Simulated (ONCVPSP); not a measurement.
## Ta: ONCV pseudisation with LDA (Perdew-Zunger), scalar-relativistic reference atom.

* Element: tantalum
* Generator: ONCVPSP 4.0.1
* Type: optimised norm-conserving Vanderbilt (ONCV)
* Functional: LDA (Perdew-Zunger)
* Relativity: scalar-relativistic
* Frozen core: [Xe] 4f14
* Valence charge: 5
* Reference configuration: 5d3 6s2
* Partial waves: 6s: rc 2.30 bohr, ncon 4, nbas 8, qcut 2.3 1/bohr, 3 projectors, debl 2.4 Ha; p scattering state at 0.04 Ha: rc 2.50 bohr, ncon 3, nbas 6, qcut 2.9 1/bohr, 1 projector; 5d: rc 1.80 bohr, ncon 4, nbas 7, qcut 4.7 1/bohr, 2 projectors, debl 2.7 Ha
* Local potential: polynomial inside 1.20 bohr (lpopt 5, dvloc0 0 Ha)
* Core correction: Teter function, fcfact 6, rcfact 1.3

All-electron outer shells of the reference configuration (LDA (Perdew-Zunger), scalar-relativistic, ld1.x):

```tsv
shell	level (eV)	outermost node (bohr)	outermost maximum (bohr)
4f	-24.93	–	0.44
6s	-5.62	1.32	2.74
5d	-3.79	0.65	1.58
```

Estimate the cutoffs (Ha) at which the residual kinetic energy of the hardest occupied pseudo-wave falls to 1 and 0.1 mHa per electron.

14 Ha and 43 Ha. The cutoffs count occupied waves only; projector 2 of the s channel, the hardest unoccupied one, needs 41 Ha at the loose tolerance.

Does the potential have ghost states?

Ghosts flagged at negative energy: s at -43.0 eV, p at -96.8 eV; GHOST(+) flagged for s at 247.4 eV. A true bound ghost makes a file unfit for plane-wave use.

Which valence shell sets the plane-wave cutoff?

5d: 14 Ha for 1 mHa per electron, against 3 Ha for 6s.

Tests: 5d3 6s1; 5d3 6s0; 5d2 6s0; 5d2 6s2 6p1. Which has the largest error in its energy relative to the reference configuration, and how large is it?

5d2 6s0, with -190 meV (all-electron minus pseudo) on +47.94 eV.

Run time: the ONCVPSP run behind this took 5.9 s of wall time on one thread (processor not recorded).
